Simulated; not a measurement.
`C=C[NH][InH2]` + `C=C(C)F` → `C=[C](F)[InH2]` + `C=CNC` at 600 K and 1 bar (formal exchange of groups at the In–N bond).

Computed with an electronic-structure code on PBE0-D4/def2-TZVP structures; ΔE is electronic, products minus reactants. CBS: MP2 limit from def2 TZ/QZ plus the TZ coupled-cluster correction, frozen cores. Elements past krypton have def2 core potentials. For In outer-core shells are correlated without core-valence functions, which leaves a few kJ/mol of doubt a bond. One conformer a species, not always the lowest.

```tsv
species	CCSD(T)/CBS energy (Eh)	H − E (kJ/mol)	S (J/(mol·K))
`C=C[NH][InH2]`	-324.18945	242.8	426.4
`C=C(C)F`	-216.93493	233.6	349.2
`C=[C](F)[InH2]`	-368.04636	171.2	409.1
`C=CNC`	-173.03872	305.3	370.2
```

H − E and S are ideal-gas, rigid-rotor, harmonic terms from PBE0-D4/def2-TZVP, for one conformer and one mirror image of each species. 1 Eh = 2625.50 kJ/mol, R = 8.31446 J/(mol·K).

Task: By hand: ΔE, ΔH, ΔS and ΔG.

Result: ΔE = (-368.04636) + (-173.03872) − (-324.18945) − (-216.93493) = 0.03930 Eh = 103.2 kJ/mol. Δ(H − E) = 171.2 + 305.3 − 242.8 − 233.6 = 0.1, so ΔH = 103.3 kJ/mol. ΔS = 409.1 + 370.2 − 426.4 − 349.2 = 3.7 J/(mol·K). ΔG = 103.3 − 600 × (3.7)/1000 = 101.1 kJ/mol.

Task: By hand: the equilibrium constant, and the temperature at which ΔG would vanish if ΔH and ΔS stayed fixed.

Result: log₁₀ K = −ΔG/(RT ln 10) = -8.8. ΔG = 0 at ΔH/ΔS = 27919 K, far beyond where these terms or the molecules hold.

The number of gas molecules stays the same, so ΔS is small and ΔH decides. A doubt of 5 kJ/mol in ΔE shifts log₁₀ K by 0.4 here. Other conformers and mirror images would add mixing entropy, several J/(mol·K) or more a flexible species. These are equilibria of isolated gas molecules and say nothing of rates. Largest T1 diagnostic: 0.016 (customary marks: 0.02 for closed shells, 0.045 for open ones).

Wall-clock times of runs on species here (8 to 11 atoms): PBE0-D4/def2-TZVP relaxation (4 runs), 11 to 42 s each; PBE0-D4/def2-TZVP vibrational analysis (4 runs), 53 s to 2.5 min each. They ran on 2 to 4 threads of Arm Neoverse V1 (where recorded). Some hosts were shared, and the program was a development build.
